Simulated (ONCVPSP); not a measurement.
**How hard is this cadmium ONCV potential?**

* Element: Cd (Z = 48)
* Generator: ONCVPSP 4.0.1
* Type: optimised norm-conserving Vanderbilt (ONCV)
* Functional: PBE
* Relativity: scalar-relativistic
* Frozen core: [Ar] 3d10
* Valence charge: 20
* Reference configuration: 4s2 4p6 4d10 5s0.5 (charge +1.5)
* Partial waves: 4s+5s: rc 1.65 bohr, ncon 5, nbas 10, qcut 7.8 1/bohr, 2 projectors; 4p: rc 1.40 bohr, ncon 5, nbas 8, qcut 10.3 1/bohr, 2 projectors, debl 1.3 Ha; 4d: rc 1.85 bohr, ncon 4, nbas 8, qcut 9.3 1/bohr, 1 projector
* Local potential: polynomial inside 1.10 bohr (lpopt 3, dvloc0 6 Ha)
* Core correction: none

In the p channel the program set the typed energies aside and used -2.967, 0.250 Ha.

**Question.** For each optimised wave give the share of its norm inside rc, the residual kinetic energy above qcut (Ha) and the cutoffs (Ha) for errors of 10, 1, 0.1 and 0.01 mHa per electron.

**Answer.**

```tsv
wave	norm inside rc	residual KE	10 mHa	1 mHa	0.1 mHa	0.01 mHa
4s	0.984	1.0e-05	15.8	22.1	26.2	31.4
5s	0.127	1.4e-05	10.9	21.3	26.3	31.8
4p	0.893	1.7e-05	28.1	39.9	47.2	67.1
p projector 2	0.030	3.9e-06	11.9	30.2	42.2	50.1
4d	0.865	6.0e-08	23.4	28.9	33.4	37.0
```

The occupied waves need 40 Ha and 47 Ha for 1 and 0.1 mHa.

Time and hardware: the ONCVPSP run behind this took 3 s (wall time) on one thread (processor not recorded).
